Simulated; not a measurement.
Results of a calculation; reference values are marked as such.
Task: Coulomb parameter of the 5d shell of the osmium ion Os+ in the model configuration [Xe] 4f14 5d4.5 6s1 6p1.5, as a second difference U = [E(n + 0.25) + E(n - 0.25) - 2 E(n)] / (0.25)^2 with all orbitals relaxed. "Bare": the charge of the atom changes with n. "Screened": the 6p shell takes up the change at fixed total charge, which measures U(5d,5d) + U(6p,6p) - 2 U(5d,6p). Code: a radial shooting solver on a logarithmic mesh with Libxc functionals. Model: scalar-relativistic Kohn-Sham, BLYP, spin-unpolarised, spherical densities, finite nucleus; Fermi nuclear charge, rms radius 5.4126 fm. Estimate both.

Result: U(bare) = 10.747 eV, U(screened by 6p) = 2.287 eV, against the Slater integral F0(5d,5d) = 14.944 eV with frozen orbitals.

Cost: 5 timed runs behind this needed 0.15 s of wall time each, on one thread (processor not recorded).
